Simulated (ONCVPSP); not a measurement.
## Logarithmic derivatives: aluminium, ONCV

ONCVPSP 4.0.1 input, shortened (lines: element, Z, core and valence counts, functional; n l f; lmax; l rc ep ncon nbas qcut; lloc lpopt rc5 dvloc0; l nproj debl; icmod fcfact rcfact), PBEsol, non-relativistic:

```
  Al 13.00    3    2  -116133      upf
    1    0    2.00
    2    0    2.00
    2    1    6.00
    3    0    2.00
    3    1    0.50
    1
    0    1.75    0.00    3    6    3.10
    1    2.65    0.00    5    8    3.50
    4    5    1.15    0.00
    0    1    0.90
    1    3    1.10
    3    6.00    1.20
```

The phase is arctan(r·R′/R) of the radial function R(r), unwrapped; energies in Ha, scanned from -2 to 5 Ha. A pole is an energy at which the radial function vanishes at the test radius. The pseudo phase is shifted by a multiple of π to meet the all-electron one at the reference energy, and phase errors are pseudo minus all-electron; the curves can meet again beyond the range given. Levels narrower than the energy grid can be missing from the lists of poles.

**Question.** For each channel, where are the poles, and over which energies does the pseudopotential scatter like the atom?

**Answer.**

```csv
channel,radius (bohr),reference energy (Ha),"poles, all-electron","poles, pseudo",unbroken range about the reference energy with phases within 0.05 rad,phase error 1 Ha above the reference energy (rad)
s,1.77,-0.41,2.33,"0.31, 2.84",below 0.0,-2.959
p,2.69,-0.21,"0.53, 3.65","0.53, 3.62",below 4.6,-0.000
```

Note: no bound ghost flagged; GHOST(+) flagged for s at 6.7 eV.

Phases in the s channel:

| E (Ha) | all-electron | pseudo |
| --- | --- | --- |
| -1.98 | 1.050 | 1.019 |
| -1.62 | 0.925 | 0.892 |
| -1.26 | 0.717 | 0.683 |
| -0.90 | 0.345 | 0.320 |
| -0.54 | -0.227 | -0.230 |
| -0.18 | -0.750 | -0.761 |
| 0.18 | -1.063 | -1.188 |
| 0.54 | -1.242 | -4.154 |
| 0.90 | -1.353 | -4.398 |
| 1.26 | -1.429 | -4.502 |
| 1.62 | -1.486 | -4.570 |
| 1.98 | -1.532 | -4.621 |
| 2.34 | -1.572 | -4.663 |
| 2.70 | -1.609 | -4.699 |
| 3.06 | -1.645 | -4.733 |
| 3.42 | -1.684 | -4.767 |
| 3.78 | -1.729 | -4.803 |
| 4.14 | -1.786 | -4.844 |
| 4.50 | -1.865 | -4.897 |
| 4.86 | -1.991 | -4.972 |

Cost: the ONCVPSP run behind this needed 2.1 s of wall time on one thread (processor not recorded).
